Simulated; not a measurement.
Reactions of BH$_{3}$Te (`B[TeH]`).

Computed with an electronic-structure code on PBE0-D4/def2-TZVP structures; ΔE is electronic, products minus reactants. CCSD(T)/CBS adds triple-zeta CCSD(T) − MP2 to the extrapolated MP2 energy (def2 sets, frozen cores). This one scheme is used for every species. DFT in def2-TZVPP. B3LYP here is the variant with VWN-RPA as its local correlation; programs differ in this. def2 core potentials past Kr. For Ge, In, Te outer-core shells are correlated without core-valence functions, which leaves a few kJ/mol of doubt a bond. Scalar relativity is left out up to krypton. Each species was taken in one conformer, which may not be the lowest. Close contacts that the SMILES don't draw, and that count in the energies: In···S 2.82 Å in `CS[CH](O)[InH2]`.

| reaction | CCSD(T)/CBS(def2) (kJ/mol) |
| --- | --- |
| `B[TeH]` + PH₃ → `P[TeH]` + BH₃ | 54 |
| `B[TeH]` + `COB([SiH3])Cl` → `ClB[TeH]` + `COB[SiH3]` | ? |
| `B[TeH]` + `N=C(O)S` → `OB[TeH]` + `N=CS` | -135 |
| `B[TeH]` + `COC1(F)CO1` → `FC1([TeH])CO1` + `BOC` | ? |
| `B[TeH]` + `C[SiH2][SiH2]S` → `BS[SiH2][SiH2]C` + H₂Te | -13 |
| `B[TeH]` + `OC(F)[SiH2][SiH3]` → `B[SiH2]C(O)F` + `[SiH3][TeH]` | ? |
| `B[TeH]` + `CS[CH](O)[InH2]` → `[InH2][BH][TeH]` + `CSCO` | -32 |
| `B[TeH]` + `BS[SiH2]C` → `BSB` + `C[SiH2][TeH]` | 3 |
| `B[TeH]` + `C=[CH][GeH3]` → `C=[C]([GeH3])[TeH]` + BH₃ | 107 |
| `B[TeH]` + `C[S][AlH][CH2]F` → `CSB[TeH]` + `F[CH2][AlH2]` | 32 |

Q: Fill in the missing values. (An estimate is asked.)

A: The calculation gave: `B[TeH]` + `COB([SiH3])Cl` → `ClB[TeH]` + `COB[SiH3]`: +18.4 kJ/mol; `B[TeH]` + `COC1(F)CO1` → `FC1([TeH])CO1` + `BOC`: -47.8 kJ/mol; `B[TeH]` + `OC(F)[SiH2][SiH3]` → `B[SiH2]C(O)F` + `[SiH3][TeH]`: +43.3 kJ/mol.

Largest T1 diagnostic: 0.016, for `[InH2][BH][TeH]`.

Wall times of runs on species here (3 to 14 atoms): PBE0-D4/def2-TZVPP single point (30 runs), 0.25 to 6.5 s each on 2 to 4 threads, plus one NVIDIA H100 GPU for one of the runs; CCSD(T)/def2-TZVPP single point (30 runs), 0.75 s to 5.1 min each on 2 to 4 threads, plus one NVIDIA H100 GPU for one of the runs. They ran on various AMD EPYC, Arm Neoverse and Intel Xeon processors (where recorded). Some hosts and some GPUs were shared with other jobs. The program was a development build.
